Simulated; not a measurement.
A set of 12 reactions (carbene extrusion), with CCSD(T)/CBS values in kJ/mol:

| reaction | ΔE |
| --- | --- |
| `C=CC(C)CC` → `C=CCCC` + `[CH2]` (triplet) | 441.8 |
| `FC[SiH2][NH][AlH2]` → `[CH2]` (triplet) + `F[SiH2][NH][AlH2]` | 232.0 |
| `FC(F)C1CO1` → `F[C]F` + `C1CO1` | 260.0 |
| `CN(C)BF` → `CNBF` + `[CH2]` (triplet) | 414.6 |
| `CCOC(F)F` → `F[C]F` + `CCO` | 262.3 |
| `[CH3][Al]1[CH]=[C]1F` → `F[C]1=[CH][AlH]1` + `[CH2]` (triplet) | 484.5 |
| `CC1[CH2][AlH][SiH2]1` → `[CH2]1C[SiH2][AlH]1` + `[CH2]` (triplet) | 435.8 |
| `F[C@H](Cl)[Si@@H]1CO1` → `Cl[SiH]1CO1` + `[CH]F` | 215.2 |
| `C[CH](C)[In]([OH])[SH]` → `[CH2]` (triplet) + `C[CH2][In]([OH])[SH]` | 432.7 |
| `CN1CN=C1O` → `[CH2]` (triplet) + `OC1=NCN1` | 416.8 |
| `C=CCC(C)C` → `C=CCCC` + `[CH2]` (triplet) | 439.4 |
| `C[Se]C(O)O` → `[CH2]` (triplet) + `OC(O)[SeH]` | 448.9 |

Gas-phase electronic energies from the program, PBE0-D4/def2-TZVP geometries. CBS: MP2 limit from def2 TZ/QZ plus the TZ coupled-cluster correction, frozen cores. This one scheme is used for every species. DFT in def2-TZVPP. B3LYP here is the variant with VWN-RPA as its local correlation; programs differ in this. Triplets are unrestricted, without spin–orbit coupling. def2 core potentials past Kr. For In, Se outer-core shells are correlated without core-valence functions, which leaves a few kJ/mol of doubt a bond. Scalar relativity is left out up to krypton. One conformer a species, not always the lowest. Close contacts that the SMILES don't draw, and that count in the energies: Al···F 2.01 Å in `FC[SiH2][NH][AlH2]`.

Question: Give the mean, mean absolute and largest difference (level minus CCSD(T)/CBS, kJ/mol) for: PBE-D4, r2SCAN-D4, PBE0-D4, B3LYP-D4, ωB97X-V, B2PLYP, PBE, r2SCAN, PBE0, HF/def2-TZVPP, MP2/def2-QZVPP, SCS-MP2/def2-QZVPP, HF/CBS(def2), CCSD/CBS(def2). (Estimate.)

Answer: The calculation gave: 
```tsv
level	mean	mean absolute	largest
PBE-D4	8.0	8.0	29.4
r2SCAN-D4	-12.7	21.6	-29.1
PBE0-D4	3.2	8.9	28.0
B3LYP-D4	-5.8	6.7	-10.8
ωB97X-V	9.7	9.7	20.5
B2PLYP	-9.6	9.6	-15.2
PBE	0.2	5.6	21.2
r2SCAN	-14.9	22.8	-30.9
PBE0	-3.5	11.4	20.9
HF/def2-TZVPP	-123.9	123.9	-157.8
MP2/def2-QZVPP	10.6	11.1	19.6
SCS-MP2/def2-QZVPP	8.0	8.0	12.2
HF/CBS(def2)	-124.3	124.3	-157.9
CCSD/CBS(def2)	-9.6	9.8	-13.7
```

The largest T1 diagnostic in the set is 0.018, for `[CH]F` (customary mark 0.02).

CCSD(T)/CBS is a level of theory with its own doubt, and the functionals carry their triple-zeta basis error, so these figures describe this set and don't rank the functionals.

Wall times of runs on species here (3 to 18 atoms): PBE-D4/def2-TZVPP single point (26 runs), 0.5 to 17 s each on 2 to 4 threads, plus one NVIDIA H100 GPU for 4 of the runs; r2SCAN-D4/def2-TZVPP single point (26 runs), 0.91 to 18 s each on 2 to 4 threads, plus one NVIDIA H100 GPU for 4 of the runs; MP2/def2-QZVPP single point (22 runs), 5.5 to 37 s each on 2 to 4 threads, plus one NVIDIA H100 GPU for 6 of the runs; PBE0-D4/def2-TZVP vibrational analysis (19 runs), 1.9 s to 5.8 min each on 2 to 4 threads. They ran on various AMD EPYC, Arm Neoverse and Intel Xeon processors (where recorded). Some hosts and some GPUs were shared, and the program was a development build.
